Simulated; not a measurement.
Harmonic frequencies (cm⁻¹) at PBE0-D4/def2-TZVP from the program: 72, 107, 120, 165, 300, 433, 592, 626, 843, 852, 891, 1004, 1062, 1102, 1231, 1292, 1395, 1457, 1465, 1878, 2707, 3072, 3141, 3194.

Each molecule was computed in one conformer, which needn't be the lowest.

**Question.** Which molecule is it?
A. `O/C=C/B(O)Cl`
B. `CCB(O)O`
C. `CC(=O)OBCl`
D. `COB(O)O`

**Answer.** C.

Wall-clock times of runs on species here: PBE0-D4/def2-TZVP vibrational analysis (4 runs), 72 s to 4.5 min each. They ran on 4 threads of various Arm Neoverse and Intel Xeon processors (where recorded). Some shared hosts; development build.
